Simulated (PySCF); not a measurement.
**How methods differ on the ionisation energy of Bh⁹³⁺**

Bh⁹³⁺ [Ne] 3s2 3p2 (3P) → Bh⁹⁴⁺ [Ne] 3s2 3p1 (2P), as a difference of total energies. Computed with PySCF 2.14 in an uncontracted even-tempered set (16 s from 39 bohr⁻², ratio 2.5; 13 p from 51 bohr⁻², ratio 2.5; 4 d from 190 bohr⁻², ratio 2.7; 4 f from 280 bohr⁻², ratio 2.7), with scalar relativity by spin-free X2C-1e. Correlated levels: outer shells: 1s2 frozen; virtual orbitals above 40 to 60 times the deepest correlated orbital energy dropped. The calculations carry no spin-orbit coupling.

```tsv
method	ionisation energy (eV)
UHF	15368.7
MP2 (outer shells)	15369.7
SCS-MP2 (outer shells)	15369.5
CCSD (outer shells)	15369.7
CCSD(T) (outer shells)	15369.7
```

Spin-orbit coupling is strong in these open shells (close to jj coupling). The scalar numbers leave it out and a first-order estimate fails, so it can dominate the gap to the real levels.

Breit and QED terms and the two-electron picture change are absent.

For comparison: 17000 ± 400 eV (theoretical estimate listed by NIST; NIST Atomic Spectra Database, ionization energies).
